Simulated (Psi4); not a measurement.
C9H11, charge +1, singlet, geometry from GFN2-xTB (a state made from the parent by changing its charge); B3LYP/STO-3G (Psi4).

Input for Psi4:
```
memory 2 GB

molecule mol {
1 1
  C     2.732073   -1.136446    0.066900
  C     1.359318   -0.581378    0.033486
  C     0.173417   -1.175887    0.020398
  C    -1.134751   -0.943986   -0.011342
  C    -2.288679   -1.872843   -0.022011
  C    -1.275901    0.468535   -0.033582
  C    -0.192703    1.336333   -0.024354
  C    -0.417330    2.815445   -0.039401
  C     1.090514    0.816223    0.009105
  H     2.898855   -1.762723   -0.809112
  H     2.858465   -1.758187    0.952711
  H     3.473527   -0.343654    0.081472
  H    -3.227249   -1.328080   -0.050454
  H    -2.230027   -2.526011   -0.892157
  H    -2.267827   -2.499116    0.869392
  H    -2.292562    0.834599   -0.057528
  H    -0.836234    3.133798    0.914139
  H    -1.125903    3.085714   -0.818601
  H     0.510033    3.354146   -0.204302
  H     1.963173    1.453533    0.019245
}

set basis sto-3g
set reference rks

energy('b3lyp')
print_variables()
```

What the program printed (banner, timings and long lists left out):

```
   => Loading Basis Set <=

    Name: STO-3G
    Role: ORBITAL
    Keyword: BASIS

         ---------------------------------------------------------
                                   SCF
               by Justin Turney, Rob Parrish, Andy Simmonett
                          and Daniel G. A. Smith
                              RKS Reference
         ---------------------------------------------------------

  ==> Geometry <==

    Molecular point group: c1
    Full point group: C1

    Geometry (in Angstrom), charge = 1, multiplicity = 1:

       Center              X                  Y                   Z               Mass
    ------------   -----------------  -----------------  -----------------  -----------------
         C            2.729775592395    -1.122748642912     0.066940050029    12.000000000000
         C            1.357020592395    -0.567680642912     0.033526050029    12.000000000000
         C            0.171119592395    -1.162189642912     0.020438050029    12.000000000000
         C           -1.137048407605    -0.930288642912    -0.011301949971    12.000000000000
         C           -2.290976407605    -1.859145642912    -0.021970949971    12.000000000000
         C           -1.278198407605     0.482232357088    -0.033541949971    12.000000000000
         C           -0.195000407605     1.350030357088    -0.024313949971    12.000000000000
         C           -0.419627407605     2.829142357088    -0.039360949971    12.000000000000
         C            1.088216592395     0.829920357088     0.009145050029    12.000000000000
         H            2.896557592395    -1.749025642912    -0.809071949971     1.007825032230
         H            2.856167592395    -1.744489642912     0.952751050029     1.007825032230
         H            3.471229592395    -0.329956642912     0.081512050029     1.007825032230
         H           -3.229546407605    -1.314382642912    -0.050413949971     1.007825032230
         H           -2.232324407605    -2.512313642912    -0.892116949971     1.007825032230
         H           -2.270124407605    -2.485418642912     0.869432050029     1.007825032230
         H           -2.294859407605     0.848296357088    -0.057487949971     1.007825032230
         H           -0.838531407605     3.147495357088     0.914179050029     1.007825032230
         H           -1.128200407605     3.099411357088    -0.818560949971     1.007825032230
         H            0.507735592395     3.367843357088    -0.204261949971     1.007825032230
         H            1.960875592395     1.467230357088     0.019285050029     1.007825032230

  Running in c1 symmetry.

  Rotational constants: A =      0.06128  B =      0.05757  C =      0.03018 [cm^-1]
  Rotational constants: A =   1837.27095  B =   1726.01818  C =    904.88806 [MHz]
  Nuclear repulsion =  409.828456753566343

  Charge       = 1
  Multiplicity = 1
  Electrons    = 64
  Nalpha       = 32
  Nbeta        = 32

  ==> Algorithm <==

  SCF Algorithm Type is DF.
  DIIS enabled.
  MOM disabled.
  Fractional occupation disabled.
  Guess Type is SAD.
  Energy threshold   = 1.00e-06
  Density threshold  = 1.00e-06
  Integral threshold = 1.00e-12

  ==> Primary Basis <==

  Basis Set: STO-3G
    Blend: STO-3G
    Number of shells: 38
    Number of basis functions: 56
    Number of Cartesian functions: 56
    Spherical Harmonics?: true
    Max angular momentum: 1

  ==> DFT Potential <==

   => LibXC <=

    Version 7.1.2
    S. Lehtola, C. Steigemann, M. J. T. Oliveira, and M. A. L. Marques,  SoftwareX 7, 1–5 (2018) (10.1016/j.softx.2017.11.002)

   => Composite Functional: B3LYP <=

    B3LYP Hyb-GGA Exchange-Correlation Functional

    P. J. Stephens, F. J. Devlin, C. F. Chabalowski, and M. J. Frisch,  J. Phys. Chem. 98, 11623 (1994) (10.1021/j100096a001)

    Deriv               =              1
    GGA                 =           TRUE
    Meta                =          FALSE

    Exchange Hybrid     =           TRUE
[...]
  Using in-core AOs.

  ==> MemDFJK: Density-Fitted J/K Matrices <==

    J tasked:                   Yes
    K tasked:                   Yes
    wK tasked:                   No
    Algorithm:                 Core
    Schwarz Cutoff:           1E-12
    Mask sparsity (%):       1.7219
    Fitting Condition:        1E-10

   => Auxiliary Basis Set <=

  Basis Set: (STO-3G AUX)
    Blend: DEF2-UNIVERSAL-JKFIT
    Number of shells: 291
    Number of basis functions: 873
    Number of Cartesian functions: 1021
    Spherical Harmonics?: true
    Max angular momentum: 4

  Minimum eigenvalue in the overlap matrix is 1.6763910225E-01.
  Reciprocal condition number of the overlap matrix is 6.4685743770E-02.
    Using symmetric orthogonalization.

  ==> Pre-Iterations <==

  SCF Guess: Superposition of Atomic Densities via on-the-fly atomic UHF (no occupation information).

   -------------------------
    Irrep   Nso     Nmo
   -------------------------
     A         56      56
   -------------------------
    Total      56      56
   -------------------------

  ==> Iterations <==

                           Total Energy        Delta E     RMS |[F,P]|

   @DF-RKS iter SAD:  -341.16073421518956   -3.41161e+02   0.00000e+00
   @DF-RKS iter   1:  -344.96049413347691   -3.79976e+00   4.92564e-03 ADIIS/DIIS
   @DF-RKS iter   2:  -344.87052608252918    8.99681e-02   7.93935e-03 ADIIS/DIIS
   @DF-RKS iter   3:  -345.01857374653343   -1.48048e-01   1.63914e-03 ADIIS/DIIS
   @DF-RKS iter   4:  -345.02463592607688   -6.06218e-03   2.04418e-04 ADIIS/DIIS
   @DF-RKS iter   5:  -345.02470228388586   -6.63578e-05   1.29826e-04 ADIIS/DIIS
   @DF-RKS iter   6:  -345.02473478659977   -3.25027e-05   1.40902e-05 DIIS
   @DF-RKS iter   7:  -345.02473501644886   -2.29849e-07   1.08307e-05 DIIS
   @DF-RKS iter   8:  -345.02473526843960   -2.51991e-07   2.54387e-06 DIIS
   @DF-RKS iter   9:  -345.02473528310009   -1.46605e-08   5.97669e-07 DIIS
  Energy and wave function converged.

  ==> Post-Iterations <==

   Electrons on quadrature grid:
      Ntotal   =   63.9999850793 ; deviation = -1.492e-05

    Orbital Energies [Eh]
    ---------------------

    Doubly Occupied:

[...]
    Virtual:

[...]
    Final Occupation by Irrep:
              A
    DOCC [    32 ]
    NA   [    32 ]
    NB   [    32 ]

  @DF-RKS Final Energy:  -345.02473528310009

   => Energetics <=

    Nuclear Repulsion Energy =            409.8284567535663427
    One-Electron Energy =               -1263.7213161715417300
    Two-Electron Energy =                 551.3077343539717958
    DFT Exchange-Correlation Energy =     -42.4396102190964726
    Empirical Dispersion Energy =           0.0000000000000000
    VV10 Nonlocal Energy =                  0.0000000000000000
    Total Energy =                       -345.0247352831000853

Computation Completed

Properties will be evaluated at   0.000000,   0.000000,   0.000000 [a0]

Properties computed using the SCF density matrix

 Multipole Moments:

 ------------------------------------------------------------------------------------
     Multipole            Electronic (a.u.)      Nuclear  (a.u.)        Total (a.u.)
 ------------------------------------------------------------------------------------

 L = 1.  Multiply by 2.5417464519 to convert [e a0] to [Debye]
 Dipole X            :          0.3614957           -0.2821975            0.0792982
 Dipole Y            :         -2.3053018            1.6824670           -0.6228348
 Dipole Z            :          0.0176130            0.0049175            0.0225306
 Magnitude           :                                                    0.6282666

 ------------------------------------------------------------------------------------

  Variable Map:
  ----------------------------------------------------------------------------
[...]
  Array Variable Map:
  ----------------------------------------------------------------------------
[...]
[...]
```
